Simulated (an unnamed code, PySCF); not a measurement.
Process, species as SMILES: CB(C)Br [bromo(dimethyl)borane] -> [CH2]B(C)Br + H atom (the C-H bond at the site shown breaks; other sites are not compared here)
Geometries: B3LYP-D3(BJ)/def2-TZVP minima from the unnamed code, one conformer each, not searched for the lowest. Frequencies are from the unnamed code.

Quantity: bond dissociation energy (enthalpy at 298 K, with B3LYP-D3(BJ) rigid-rotor harmonic-oscillator terms), in eV. Correlated levels leave the core frozen unless marked. Open shells are spin-unrestricted. Spin-orbit coupling is left out. Frozen are the shells of the preceding noble gas and the d and f shells that filled before the atom's block. No relativistic terms. Basis-set limits of correlation are two-point, X^-3; Hartree-Fock from the larger set. [CCSD(T)-MP2]/basis is that difference in the basis named.

RI-MP2/CBS(cc-pVTZ,cc-pVQZ)+[CCSD(T)-MP2]/cc-pVTZ (unnamed code) gives 4.18 eV.

Q: Another calculation gave 3.98 eV. Which level was it?
A) PBE/def2-TZVPD (unnamed code)
B) wB97X-V/def2-TZVPD (unnamed code)
C) HF/def2-TZVPD (PySCF)
D) SVWN5/def2-TZVPD (unnamed code)

A: A, PBE/def2-TZVPD (unnamed code). The others give 4.52 (SVWN5), 4.13 (wB97X-V), 3.00 (HF) eV.
